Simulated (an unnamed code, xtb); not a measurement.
Isomers of C3H9Si+ in order of energy

6 gas-phase structures of C3H9Si+, found in a search over its isomers (lower ones may exist). Each was relaxed with GFN2-xTB; where two conformers were screened, the lower at r2SCAN-D4/def2-SVP is listed:

A. `CCC[SiH2+]`, a singlet
B. `CC[SiH+]C`, a singlet
C. `C[Si+](C)C`, a singlet
D. `C[C+](C)[SiH3]`, a singlet
E. a singlet given by its coordinates
F. `CC(C)[SiH2+]`, a singlet

E (Å):

```yaml
atoms:
  - { symbol: C, position_ang: [0.3053, 1.1939, -1.2438] }
  - { symbol: C, position_ang: [0.7570, 1.2310, 0.0509] }
  - { symbol: C, position_ang: [0.3310, 0.3273, 1.1115] }
  - { symbol: Si, position_ang: [-1.3301, 2.5565, -1.1121] }
  - { symbol: H, position_ang: [-0.1976, 0.2931, -1.5759] }
  - { symbol: H, position_ang: [0.8964, 1.6882, -2.0038] }
  - { symbol: H, position_ang: [1.4738, 1.9942, 0.3339] }
  - { symbol: H, position_ang: [0.0107, 0.8819, 1.9955] }
  - { symbol: H, position_ang: [1.2063, -0.2396, 1.4448] }
  - { symbol: H, position_ang: [-0.4388, -0.3718, 0.7952] }
  - { symbol: H, position_ang: [-0.7231, 3.8043, -0.6652] }
  - { symbol: H, position_ang: [-2.2132, 1.9053, -0.1497] }
  - { symbol: H, position_ang: [-1.7107, 2.4762, -2.5170] }
```

Close contacts (Å): C1–C2 1.37, C1–Si4 2.13, C2–C3 1.46, C1–H5 1.08, C1–H6 1.08, C2–H7 1.08, C3–H8 1.09, C3–H9 1.09, C3–H10 1.09, Si4–H11 1.46, Si4–H12 1.46, Si4–H13 1.46.

Q: Make a reasoned guess at their ranking by r2SCAN-D4/def2-SVP single-point energy.

A: Calculated order at r2SCAN-D4/def2-SVP: C (0.0), B (21.7), E (32.8), A (41.2), F (42.6), D (44.8) kcal/mol.

Energies above the lowest of each column, in kcal/mol; the last columns are at B3LYP/6-31G* geometries and were run for some of them only (a dash: not run or not comparable):

```tsv
structure	GFN2-xTB	HF/STO-3G	r2SCAN-D4/def2-SVP	B3LYP/6-31G*	CCSD(T)/def2-SVP + ΔMP2/def2-TZVPP
C	0.0	0.0	0.0	0.0	0.0
B	2.9	19.2	21.7	20.2	20.9
E	16.5	54.1	32.8	–	–
A	3.8	37.6	41.2	–	–
F	6.3	38.5	42.6	–	–
D	29.4	55.2	44.8	–	–
```

Every level run on C puts it lowest or level with the lowest. Flexible structures stand in one conformer each, not always the lowest. Frequencies (B3LYP/6-31G*) were run for B, C alone. ΔMP2 is the change of the MP2 energy from the smaller to the larger basis.

Over these structures GFN2-xTB departs from r2SCAN-D4/def2-SVP by 10.8 kcal/mol on average once a common shift is removed. The r2SCAN-D4/def2-SVP energy: about 4.1 s on a shared host (unnamed code, xtb 6.7.1 (Pople sets with spherical d functions)).
